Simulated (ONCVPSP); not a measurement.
## Before and after: ONCV potential for Np

* Element: Np
* Generator: ONCVPSP 4.0.1
* Type: optimised norm-conserving Vanderbilt (ONCV)
* Functional: LDA (Perdew-Zunger)
* Relativity: fully relativistic
* Frozen core: [Xe] 4f14
* Valence charge: 25
* Reference configuration: 5d10 5f4 6s2 6p6 6d1 7s1 7p1
* Partial waves: 6s+7s: rc 2.45 bohr, ncon 4, nbas 7, qcut 5 1/bohr, 2 projectors; 6p+7p: rc 2.70 bohr, ncon 4, nbas 7, qcut 6.2 1/bohr, 3 projectors, debl 2.4 Ha; 5d+6d: rc 1.10 bohr, ncon 4, nbas 8, qcut 14.4 1/bohr, 2 projectors; 5f: rc 1.80 bohr, ncon 4, nbas 8, qcut 9.3 1/bohr, 2 projectors, debl 1.4 Ha
* Local potential: polynomial inside 0.90 bohr (lpopt 3, dvloc0 0 Ha)
* Core correction: Teter function fitted to the true core (icmod 2), fcfact 0.2

Open shells are filled in proportion to 2j + 1.

All-electron outer shells of the reference configuration (LDA (Perdew-Zunger), scalar-relativistic, ld1.x):

```tsv
shell	level (eV)	outermost node (bohr)	outermost maximum (bohr)
5s	-327.55	0.37	0.62
5p	-218.75	0.40	0.69
5d	-106.11	0.42	0.78
6s	-51.64	0.76	1.31
6p	-25.57	0.87	1.58
5f	-5.84	0.43	1.02
7s	-5.39	1.70	3.34
6d	-3.55	1.05	2.32
7p	-1.89	2.16	4.73
```

Change: all radii but the core radius scaled by about 0.87 (s 2.14, p 2.36, d 0.96, f 1.58 bohr); local potential polynomial inside 0.78 bohr (lpopt 3, dvloc0 0 Ha).

Cutoffs: the cutoffs (Ha) at which the residual kinetic energy of the hardest occupied pseudo-wave falls to 1 and 0.1 mHa per electron; they do not see the model core or the augmentation charge, which bear on the density cutoff. Errors are all-electron minus pseudo energies relative to the spin-unpolarised reference configuration.

**Question.** Predict the effect on cutoff, ghosts and configuration errors.

**Answer.** The potential gets harder (62 Ha and 78 Ha → 76 Ha and 91 Ha); both files keep a bound ghost (p, s); the errors of the 4 common tests hardly move. A smaller radius makes the pseudo-wave follow the all-electron one further in, where it bends more sharply, so more plane waves are needed.

```csv
quantity,base,changed
"cutoff, loose",62 Ha,76 Ha
"cutoff, tight",78 Ha,91 Ha
loose cutoff by channel,"s 8.6 Ha, p 9.9 Ha, d 62 Ha, f 35 Ha","s 10 Ha, p 12 Ha, d 76 Ha, f 39 Ha"
bound ghosts,"s, p3/2, p1/2","s, p3/2, p1/2"
GHOST(+) flags under 300 eV,none,s at 85.3 eV
"error for 5d10 5f4 6s2 6p6 6d1 7s2 7p0, meV [ΔE -3.30 eV]",-0.3,-0.1
"error for 5d10 5f4 6s2 6p6 6d1 7s1 7p0, meV [ΔE 3.75 eV]",0.0,0.0
"error for 5d10 5f4 6s2 6p6 6d1 7s0 7p0, meV [ΔE 16.31 eV]",-0.1,+0.2
"error for 5d10 5f4 6s2 6p6 6d1.5 7s1.5 7p0, meV [ΔE -2.26 eV]",-0.7,-0.6
"rms error of d²Exc/dni dnj with the model core, mHa",3.05,3.04
```

 A true bound ghost makes a file unfit for plane-wave use even where its test errors are small: the radial tests pick states by their node count and pass the ghost by.

Timing: of two timed runs behind this, the shorter needed 12 s of wall time and the longer 13 s, on one thread (processor not recorded).
